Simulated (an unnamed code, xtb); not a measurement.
**Isomers of C3H9BO in order of energy**

6 gas-phase structures of C3H9BO, from a drawn sample of its isomers (lower ones may exist). Each was relaxed with GFN2-xTB; where two conformers were screened, the lower at r2SCAN-D4/def2-SVP is listed:

A. `CCBOC`, a singlet
B. `BOC(C)C`, a singlet
C. `CBOCC`, a singlet
D. `CCB(C)O`, a singlet
E. `BOCCC`, a singlet
F. `COB(C)C`, a singlet

Which do you expect lowest at r2SCAN-D4/def2-SVP, and how would the others follow?

Calculated order at r2SCAN-D4/def2-SVP: D (0.0), F (9.9), C (19.4), A (22.7), B (26.8), E (30.6) kcal/mol.

Energies above the lowest of each column, in kcal/mol; the last columns are at B3LYP-D3(BJ)/def2-SVP geometries and were run for some of them only (a dash: not run or not comparable):

```tsv
structure	GFN2-xTB	HF/STO-3G	r2SCAN-D4/def2-SVP	B3LYP-D3(BJ)/def2-SVP	CCSD(T)/def2-SVP + ΔMP2/def2-TZVPP
D	8.5	0.5	0.0	0.0	0.0
F	11.5	0.0	9.9	9.0	10.9
C	6.2	7.2	19.4	17.1	19.3
A	10.5	10.0	22.7	–	–
B	0.0	13.1	26.8	–	–
E	2.8	15.6	30.6	–	–
```

CCSD(T)/def2-SVP + ΔMP2/def2-TZVPP puts D lowest of those it was run on; GFN2-xTB picks B, HF/STO-3G picks F. Flexible structures stand in one conformer each, not always the lowest. Frequencies (GFN2-xTB) were run for C, D, F alone. ΔMP2 is the change of the MP2 energy from the smaller to the larger basis.

Over these structures GFN2-xTB departs from r2SCAN-D4/def2-SVP by 11.1 kcal/mol on average once a common shift is removed. The r2SCAN-D4/def2-SVP energy: about 1.9 s on a shared host (unnamed code).

Hardware for the timed runs behind this: 2 threads of Intel Xeon at 2.7 GHz. The machines were shared with other jobs. The unnamed code was a development build.
